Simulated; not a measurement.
Results at the PBE0-D4/def2-TZVP geometry: HOMO energy (ωB97M-V/def2-TZVPP) -7.74 eV; HOMO–LUMO gap (ωB97M-V/def2-TZVPP) 9.42 eV; HOMO energy (B3LYP/def2-TZVPP) -5.43 eV.

Each molecule was computed in one conformer, which needn't be the lowest.

Task: Which molecule gave them?
A. `C[O][W]([F])(=[S])=[S]`
B. `C[O][W]([OH])([F])([O]C)([O]C)[O]C`
C. `C[N]=[W](=[N]C)([N](C)C)[N](C)C`
D. `C[N]=[W]([F])([F])=[N]C`

Result: C. The others give `C[O][W]([OH])([F])([O]C)([O]C)[O]C`: -10.21, 10.55, -7.61; `C[N]=[W]([F])([F])=[N]C`: -9.48, 10.42, -7.09; `C[O][W]([F])(=[S])=[S]`: -9.20, 8.59, -7.00.

B3LYP here is the variant with VWN-RPA as its local correlation; programs differ in this.

Wall times of runs on species here: PBE0-D4/def2-TZVP vibrational analysis (2 runs), 2.1 to 3.4 min each. They ran on 2 to 8 threads of AMD EPYC 7R13 or Arm Neoverse V1, plus one NVIDIA H100 GPU for one of the runs. Shared hosts and GPUs; development build.
